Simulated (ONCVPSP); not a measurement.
**Building the ONCV potential for polonium (PBE, fully relativistic).**

- Element: polonium
- Generator: ONCVPSP 4.0.1
- Type: optimised norm-conserving Vanderbilt (ONCV)
- Functional: PBE
- Relativity: fully relativistic
- Frozen core: [Kr] 4d10 4f14
- Valence charge: 24
- Reference configuration: 5s2 5p6 5d10 6s1.75 6p4.25
- Partial waves: 5s+6s: rc 1.40 bohr, ncon 4, nbas 8, qcut 9.2 1/bohr, 2 projectors; 5p+6p: rc 1.55 bohr, ncon 4, nbas 7, qcut 8.3 1/bohr, 3 projectors, debl 3.2 Ha; 5d: rc 1.20 bohr, ncon 5, nbas 9, qcut 9 1/bohr, 2 projectors, debl 4 Ha
- Local potential: polynomial inside 1.10 bohr (lpopt 5, dvloc0 2 Ha)
- Core correction: Teter function, fcfact 4.75, rcfact 1.6

Open shells are filled in proportion to 2j + 1.

**Question.** Estimate the cutoffs (Ha) at which the residual kinetic energy of the hardest occupied pseudo-wave falls to 1 and 0.1 mHa per electron.

**Answer.** 32 Ha and 146 Ha.

**Question.** Does the potential have ghost states?

**Answer.** No bound ghost flagged; GHOST(+) flagged for s at 279.9 eV.

**Question.** Tests: 5s2 5p6 5d10 6s2 6p4; 5s2 5p6 5d10 6s2 6p3; 5s2 5p6 5d10 6s2 6p2; 5s2 5p6 5d10 6s2 6p0. Which has the largest error in its energy relative to the reference configuration, and how large is it?

**Answer.** 5s2 5p6 5d10 6s2 6p0, with -8.4 meV (all-electron minus pseudo) on +84.45 eV.

Cost: the ONCVPSP run behind this took 8.2 s of wall time on one thread (processor not recorded).
